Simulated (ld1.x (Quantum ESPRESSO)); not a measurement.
Cr (Z = 24) TM: all-electron and pseudo phase curves

```
Element                 : Cr (Z = 24)
Generator               : ld1.x (Quantum ESPRESSO) 7.5
Type                    : norm-conserving Troullier–Martins (Kleinman–Bylander form)
Functional              : PBE
Relativity              : fully relativistic
Frozen core             : [Ne]
Valence charge          : 14
Reference configuration : 3s2 3p6 3d5 4s0.75 4p0.25
Partial waves           : 3p (bound): rc 1.10 bohr; 3d (bound): rc 1.65 bohr; 4f channel at -0.1 Ry: rc 1.60 bohr; 3s (bound): rc 1.15 bohr
Local potential         : the s channel
Core correction         : none
```

Open shells are filled in proportion to 2j + 1 (rel_dist='average').

Occupied shells without a wave of their own: 4p, 4s. They enter only through the test configuration that unscreens the potential.

The phase is arctan(r·u′/u) with u = r·R(r), unwrapped; energies in Ry, scanned from -7 to 5 Ry. A pole is an energy at which the radial function vanishes at the test radius. The pseudo phase is shifted by a multiple of π to meet the all-electron one at the reference energy, and phase errors are pseudo minus all-electron; the curves can meet again beyond the range given. Levels narrower than the energy grid can be missing from the lists of poles.

Q: For each channel, where are the poles, and over which energies does the pseudopotential scatter like the atom?

A:

| channel | radius (bohr) | reference energy (Ry) | poles, all-electron | poles, pseudo | unbroken range about the reference energy with phases within 0.05 rad | phase error 1 Ry above the reference energy (rad) |
| --- | --- | --- | --- | --- | --- | --- |
| s | 1.80 | -5.46 | -5.16 | -5.16 | below 0.1 | -0.001 |
| p1/2 | 1.80 | -3.42 | -2.96 | -2.97 | below 1.8 | -0.001 |
| p3/2 | 1.80 | -3.34 | -2.87 | -2.87 | below 1.9 | -0.001 |
| d3/2 | 1.80 | -0.24 | 0.68 | 0.69 | below 3.4 | +0.003 |
| d5/2 | 1.80 | -0.24 | 0.69 | 0.70 | below 3.5 | +0.003 |
| f5/2 | 1.80 | -0.10 | none | none | the whole range | +0.000 |
| f7/2 | 1.80 | -0.10 | none | none | the whole range | +0.000 |

A Bessel basis up to 400 Ry misses an occupied level by 0.05 Ry, so cutoffs and ghosts were not judged.

Phases in the p1/2 channel:

```tsv
E (Ry)	all-electron	pseudo
-7.00	1.325	1.325
-6.74	1.317	1.316
-6.48	1.307	1.307
-6.22	1.297	1.296
-5.96	1.284	1.284
-5.70	1.269	1.269
-5.44	1.250	1.250
-5.18	1.226	1.226
-4.92	1.193	1.192
-4.66	1.145	1.144
-4.40	1.065	1.063
-4.14	0.903	0.901
-3.88	0.450	0.447
-3.62	-0.702	-0.703
-3.36	-1.313	-1.313
-3.10	-1.514	-1.515
-2.84	-1.610	-1.610
-2.58	-1.667	-1.668
-2.32	-1.707	-1.708
-2.06	-1.739	-1.740
-1.80	-1.765	-1.767
-1.54	-1.789	-1.791
-1.28	-1.811	-1.813
-1.02	-1.833	-1.836
-0.76	-1.855	-1.859
-0.50	-1.878	-1.883
-0.24	-1.903	-1.909
0.02	-1.931	-1.938
0.28	-1.962	-1.971
0.54	-1.997	-2.009
0.80	-2.039	-2.054
1.06	-2.088	-2.108
1.32	-2.148	-2.175
1.58	-2.222	-2.259
1.84	-2.316	-2.367
2.10	-2.437	-2.510
2.36	-2.595	-2.696
2.62	-2.797	-2.932
2.88	-3.043	-3.206
3.14	-3.313	-3.485
3.40	-3.571	-3.729
3.66	-3.791	-3.925
3.92	-3.965	-4.074
4.18	-4.098	-4.188
4.44	-4.201	-4.275
4.70	-4.281	-4.344
4.96	-4.345	-4.399
```

The run behind this took 1.7 s (wall time) on one thread (processor not recorded).
